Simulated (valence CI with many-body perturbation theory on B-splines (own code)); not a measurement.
# Energy levels of Th⁵⁹⁺

Method: relativistic CI+MBPT: three valence electrons over a frozen Dirac-Fock core [Ar] 3d10, a basis of 11 s, 11 p, 10 d, 8 f, 5 g, 2 h functions for each j, with the one-electron correlation potential Σ1 (screened to all orders), the two-electron term Σ2, the three-electron term Σ3, Breit, model QED; selected single and double excitations, second order for the rest, scaled by the run's own slope (own B-spline code, finite nucleus).

The last digits are not significant, and no measured levels were compared; by estimate large intervals hold to a few tenths of a per cent, small ones and those within an open d or f shell to about a per cent.

Levels 91 to 135 of 171, with energies above the lowest level, (4s^2 4p1/2) J=1/2. "Leading %" is the weight of the configuration and term that name the level; weights of strongly mixed levels are sums over their largest components and can fall short, so below about 35 % the name and the second component can differ from the true leading terms, or belong to a minority configuration. In the jj column 3d3/2^4 stands for four electrons in 3d with j = 3/2. Lifetimes count E1, E2, E3, M1 and M2 decay at the calculated energies, and are blank where another channel may lead or the interval is too uncertain; long ones can be off by a factor of two.

```tsv
No.	Configuration	Term	J	E (eV)	Leading %	Second component	Leading jj	Lifetime
91	4s.4p.4f	2D	3/2	1215.8	63	19 % 4s.4p.4f 4F	4s 4p3/2 4f5/2 (86 %)	252 fs
92	4s.4p.4f	2G	7/2	1219.5	31	26 % 4s.4p.4f 2F	4s 4p3/2 4f5/2 (59 %)	253 fs
93	4s.4p.4f	2D	3/2	1221.3	81	8 % 4s.4d2 2P	4s 4p3/2 4f7/2 (80 %)	1.00 ps
94	4s.4p.4f	2F	7/2	1227.1	37	31 % 4s.4p.4f 2G	4s 4p3/2 4f7/2 (65 %)	308 fs
95	4s.4p.4f	2G	9/2	1228.0	79	13 % 4s.4p.4f 4G	4s 4p3/2 4f7/2 (93 %)	320 fs
96	4s.4p.4f	2D	5/2	1231.6	58	10 % 4s.4d2 4P	4s 4p3/2 4f7/2 (81 %)	292 fs
97	4s.4d2	4F	9/2	1244.8	46	33 % 4s.4d2 2G	4s 4d5/2^2 (74 %)	465 fs
98	4s.4d2	2D	5/2	1249.3	45	27 % 4s.4d2 4P	4s 4d5/2^2 (79 %)	465 fs
99	4p.4d2	4G°	5/2	1249.5	52	36 % 4p.4d2 2F°	4p1/2 4d3/2^2 (99 %)	729 fs
100	4s.4d2	2P	3/2	1256.8	46	38 % 4s.4d2 2D	4s 4d5/2^2 (90 %)	536 fs
101	4s.4d2	2F	7/2	1259.2	50	21 % 4s.4d2 2G	4s 4d5/2^2 (77 %)	420 fs
102	4s.4d2	2S	1/2	1261.7	64	17 % 4s.4d2 2P	4s 4d5/2^2 (96 %)	575 fs
103	4p.4d2	2P°	1/2	1273.0	46	38 % 4p.4d2 4D°	4p1/2 4d3/2^2 (99 %)	268 fs
104	4p.4d2	2D°	3/2	1277.0	41	35 % 4p.4d2 4F°	4p1/2 4d3/2^2 (98 %)	136 fs
105	4p.4d2	4G°	7/2	1310.5	49	13 % 4p.4d2 2G°	4p1/2 4d3/2 4d5/2 (90 %)	1.47 ps
106	4p.4d2	2D°	5/2	1313.0	23	19 % 4p.4d2 4F°	4p1/2 4d3/2 4d5/2 (92 %)	1.13 ps
107	4p.4d2	2H°	9/2	1313.5	45	24 % 4p.4d2 2G°	4p1/2 4d3/2 4d5/2 (79 %)	1.87 ps
108	4p.4d2	4D°	3/2	1316.9	39	20 % 4p.4d2 2D°	4p1/2 4d3/2 4d5/2 (95 %)	1.12 ps
109	4p.4d2	4P°	1/2	1319.3	50	28 % 4p.4d2 4D°	4p1/2 4d3/2 4d5/2 (100 %)	1.10 ps
110	4p.4d2	2F°	7/2	1331.4	24	19 % 4p.4d2 2G°	4p1/2 4d3/2 4d5/2 (64 %)	249 fs
111	4p.4d2	4D°	5/2	1333.0	14	13 % 4p.4d2 4F°	4p1/2 4d3/2 4d5/2 (74 %)	230 fs
112	4p2.4f	2G°	7/2	1336.1	57	32 % 4p2.4f 4G°	4p1/2 4p3/2 4f5/2 (90 %)	396 fs
113	4p2.4f	4G°	5/2	1338.3	44	24 % 4p2.4f 2D°	4p1/2 4p3/2 4f5/2 (93 %)	318 fs
114	4p2.4d	2D	3/2	1339.1	33	26 % 4p2.4d 4P	4p3/2^2 4d3/2 (99 %)	116 fs
115	4p2.4f	4F°	3/2	1339.2	27	18 % 4p.4d2 4D°	4p1/2 4d3/2 4d5/2 (52 %)	230 fs
116	4p2.4f	4F°	3/2	1342.4	47	10 % 4p.4d2 2P°	4p1/2 4p3/2 4f5/2 (61 %)	250 fs
117	4p2.4d	4P	1/2	1344.7	47	27 % 4p2.4d 2P	4p3/2^2 4d3/2 (97 %)	116 fs
118	4p2.4d	4D	5/2	1345.0	26	22 % 4p2.4d 2F	4p3/2^2 4d3/2 (94 %)	116 fs
119	4p2.4f	2H°	9/2	1346.0	31	26 % 4p2.4f 4G°	4p1/2 4p3/2 4f5/2 (65 %)	465 fs
120	4p2.4f	2F°	5/2	1346.6	41	13 % 4p2.4f 4F°	4p1/2 4p3/2 4f5/2 (71 %)	318 fs
121	4p2.4d	2F	7/2	1349.5	45	26 % 4p2.4d 2G	4p3/2^2 4d3/2 (96 %)	112 fs
122	4p2.4f	2D°	3/2	1349.6	45	28 % 4p2.4f 4D°	4p1/2 4p3/2 4f5/2 (85 %)	379 fs
123	4p2.4f	4D°	7/2	1350.6	46	18 % 4p2.4f 4G°	4p1/2 4p3/2 4f7/2 (64 %)	349 fs
124	4p2.4f	2P°	1/2	1351.4	61	35 % 4p2.4f 4D°	4p1/2 4p3/2 4f5/2 (96 %)	428 fs
125	4p2.4f	4F°	9/2	1355.8	47	34 % 4p2.4f 4G°	4p1/2 4p3/2 4f7/2 (97 %)	380 fs
126	4p2.4f	2D°	5/2	1358.2	49	36 % 4p2.4f 4D°	4p1/2 4p3/2 4f7/2 (93 %)	397 fs
127	4p2.4d	2D	3/2	1358.7	68	11 % 4p2.4d 4D	4p3/2^2 4d3/2 (96 %)	118 fs
128	4p2.4f	2H°	11/2	1358.8	62	34 % 4p2.4f 4G°	4p1/2 4p3/2 4f7/2 (96 %)	552 fs
129	4p2.4f	2F°	7/2	1359.0	60	9 % 4p2.4f 4F°	4p1/2 4p3/2 4f7/2 (86 %)	488 fs
130	4p2.4f	2G°	9/2	1359.4	51	16 % 4p2.4f 2H°	4p1/2 4p3/2 4f7/2 (68 %)	639 fs
131	4p2.4f	2G°	7/2	1360.7	23	19 % 4p.4d2 4D°	4p1/2 4p3/2 4f5/2 (32 %)	302 fs
132	4p2.4f	2P°	3/2	1367.5	45	31 % 4p2.4f 2D°	4p1/2 4p3/2 4f7/2 (83 %)	521 fs
133	4p2.4f	2F°	5/2	1368.5	43	22 % 4p2.4f 2D°	4p1/2 4p3/2 4f7/2 (86 %)	403 fs
134	4p2.4d	2F	7/2	1388.4	52	38 % 4p2.4d 4D	4p3/2^2 4d5/2 (98 %)	195 fs
135	4p2.4d	4F	9/2	1388.8	63	36 % 4p2.4d 2G	4p3/2^2 4d5/2 (99 %)	200 fs
```

Where two levels of one J and parity lie close, their mixing, g and order are uncertain.

The calculation behind this took 1.9 min (wall time) on one thread of AMD EPYC 7R43 (Zen 3). The host was shared with other jobs, which can slow a run.
